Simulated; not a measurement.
Reactions of CH6BFGe, SMILES `B[CH2][GeH2][F]`.

Program: an electronic-structure code. Geometries: PBE0-D4/def2-TZVP. ΔE: electronic, gas phase. CCSD(T)/CBS is the MP2 limit (def2-TZVPP, def2-QZVPP) plus CCSD(T) − MP2 in def2-TZVPP, frozen cores. This one scheme is used for every species. Elements past krypton have def2 core potentials. For Ge, Hf outer-core shells are correlated without core-valence functions, which leaves a few kJ/mol of doubt a bond. Scalar relativity is left out up to krypton. One conformer a species, not always the lowest.

(1) Order these by ΔE at CCSD(T)/CBS, lowest first. (Estimate.)
A. `B[CH2][GeH2][F]` + `N=C([SiH3])S[SiH3]` → `BSC(=N)[SiH3]` + `[F][GeH2][CH2][SiH3]`
B. `B[CH2][GeH2][F]` + `[NH2][Hf]([Cl])([Cl])[Cl]` → `B[CH2][GeH2][NH2]` + `[F][Hf]([Cl])([Cl])[Cl]`
C. `B[CH2][GeH2][F]` + `CCN` → `BCCN` + `[CH3][GeH2][F]`
D. `B[CH2][GeH2][F]` + `CCCl` → `BCCCCl` + `[F][GeH3]`
E. `B[CH2][GeH2][F]` + `C[SiH3]` → `B[CH2][GeH2][SiH3]` + fluoromethane
F. `B[CH2][GeH2][F]` + `C[SiH](N)N` → `B[CH2][GeH2][CH3]` + `N[SiH](N)F`
G. `B[CH2][GeH2][F]` + `FC([SiH3])Cl` → `B[SiH2]C(F)Cl` + `[CH3][GeH2][F]`
H. `B[CH2][GeH2][F]` + `C[SiH](N)Cl` → `BN[SiH](C)Cl` + `[CH3][GeH2][F]`

Largest T1 diagnostic: 0.015, for `BSC(=N)[SiH3]`.

Results:

(1) H (-117.0 kJ/mol), F (-97.3 kJ/mol), B (-44.5 kJ/mol), A (-33.4 kJ/mol), C (+19.8 kJ/mol), G (+39.2 kJ/mol), D (+60.1 kJ/mol), E (+135.9 kJ/mol).

Wall times of runs on species here (5 to 13 atoms): PBE0-D4/def2-TZVPP single point (23 runs), 0.55 to 4.7 s each on 2 to 4 threads; CCSD(T)/def2-TZVPP single point (23 runs), 1.5 s to 7.2 min each on 2 to 4 threads, plus one NVIDIA H100 GPU for one of the runs. They ran on various AMD EPYC, Arm Neoverse and Intel Xeon processors (where recorded). Some hosts and some GPUs were shared with other jobs. The program was a development build.
